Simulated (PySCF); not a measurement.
# Shifts of the heteroatoms

Geometry (Å), atoms numbered from 1 in this order:
```xyz
19

C    -1.3111   -2.7728   -0.4086
C    -1.6163   -1.5302   -0.7700
C    -0.9867   -0.3875   -0.1974
C    -0.9714    0.9591   -0.1988
C    -1.6236    2.1275   -0.8056
P     0.1845    0.2678    1.0160
O     0.0100    0.2863    2.4794
C     1.9208    0.2818    0.3409
C     2.9187    0.2769    1.4404
O     2.1171    0.2962   -0.8386
H    -0.5658   -2.9592    0.3485
H    -1.7906   -3.6310   -0.8459
H    -2.3641   -1.3290   -1.5281
H    -1.9772    2.8071   -0.0298
H    -2.4637    1.8159   -1.4252
H    -0.9072    2.6722   -1.4217
H     2.7409   -0.6003    2.0644
H     2.7380    1.1480    2.0720
H     3.9379    0.2805    1.0602
```

Theoretical values (PySCF 2.14.0 with density-fitted response routines): NMR shieldings at PBE0/pcSseg-1/GIAO, GFN2-xTB structure. No solvent, non-relativistic, fast rotation and ring inversion assumed for equivalent nuclei, one computed conformer.

**Question.** Predict the ³¹P NMR data.

**Answer.** 
```csv
atoms,environment,σ (ppm),δ (ppm)
P6,"phosphorus bonded to 3 C, O, in a 3-membered ring",427.2,-83.8
```

Shieldings were converted by a linear fit to measured shifts: ³¹P: δ = 270.09 − 0.828σ (rms 18.1 ppm, 64 shifts vs H3PO4, solution or neat liquid). Occasional misses reach two or three times the rms, and more in compound classes unlike the fitted ones.

On a 500 MHz spectrometer ³¹P resonates near 202.4 MHz, so 1 ppm is 202.4 Hz.

**Question.** What are the ¹⁷O shifts?

**Answer.** 
```json
{"atoms": "O10", "environment": "carbonyl oxygen", "σ (ppm)": "-412.0", "δ (ppm)": "642.0"}
{"atoms": "O7", "environment": "P=O oxygen", "σ (ppm)": "279.0", "δ (ppm)": "12.6"}
```

Shieldings were converted by a linear fit to measured shifts: ¹⁷O: δ = 266.70 − 0.911σ (rms 10.7 ppm, 155 shifts, 12.2 ppm with the 3 outliers that the fit left out vs liquid water, solution or neat liquid). Occasional misses reach two or three times the rms, and more in compound classes unlike the fitted ones.

On a 300 MHz spectrometer ¹⁷O resonates near 40.7 MHz, so 1 ppm is 40.7 Hz.

The PBE0/pcSseg-1 NMR shielding run behind this (19 atoms in its input) took 48 s of wall time on one thread of Arm Neoverse V1, with a peak memory of 1 GiB. The host was shared with other jobs, which can slow a run.
